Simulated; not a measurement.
Reactions of `BC=C(F)C=C`.

Computed with an electronic-structure code on PBE0-D4/def2-TZVP structures; ΔE is electronic, products minus reactants. CCSD(T)/CBS is the MP2 limit (def2-TZVPP, def2-QZVPP) plus CCSD(T) − MP2 in def2-TZVPP, frozen cores. This one scheme is used for every species. Double bonds are as drawn, so ΔE can hold a change between cis and trans. DFT in def2-TZVPP. B3LYP here is the variant with VWN-RPA as its local correlation; programs differ in this. For Ge outer-core shells are correlated without core-valence functions, which leaves a few kJ/mol of doubt a bond. Scalar relativity is left out up to krypton. One conformer a species, not always the lowest. Close contacts that the SMILES don't draw, and that count in the energies: H···Al 2.02 Å in `B[NH][Al]([F])[SH]`.

| reaction | CCSD/CBS(def2) (kJ/mol) | HF/CBS(def2) (kJ/mol) | PBE-D4 (kJ/mol) | B3LYP-D4 (kJ/mol) |
| --- | --- | --- | --- | --- |
| `B/C=C(\F)C=C` + H–F → `BF` + `C=CC(=C)F` | -108 | -126 | -98 | -108 |
| `B/C=C(\F)C=C` + `OB1CO1` → `BOB1CO1` + `C=CC(=C)F` | -85 | -95 | -67 | -79 |
| `B/C=C(\F)C=C` + `NCS` → `BNCS` + `C=CC(=C)F` | -123 | -116 | -120 | -123 |
| `B/C=C(\F)C=C` + `C=C[NH][GeH3]` → `B[N]([GeH3])C=C` + `C=CC(=C)F` | -113 | -96 | -102 | -105 |
| `B/C=C(\F)C=C` + ethylmethylamine → `BN(C)CC` + `C=CC(=C)F` | -120 | -102 | -116 | -117 |
| `B/C=C(\F)C=C` + `[NH2][Al]([F])[SH]` → `B[NH][Al]([F])[SH]` + `C=CC(=C)F` | -86 | -70 | -86 | -80 |

Question: Give the CCSD(T)/CBS values in the same order. (Best estimate.)

Answer: The calculation gave: -104, -83, -123, -115, -122, -89 kJ/mol.

Largest T1 diagnostic: 0.015, for `BOB1CO1`.

Wall times of runs on species here (2 to 15 atoms): PBE-D4/def2-TZVPP single point (14 runs), 0.2 to 12 s each on 2 to 4 threads, plus one NVIDIA H100 GPU for one of the runs; PBE0-D4/def2-TZVP vibrational analysis (12 runs), 1.2 s to 17 min each on 2 to 4 threads. They ran on various AMD EPYC, Arm Neoverse and Intel Xeon processors (where recorded). Some hosts and some GPUs were shared, and the program was a development build.
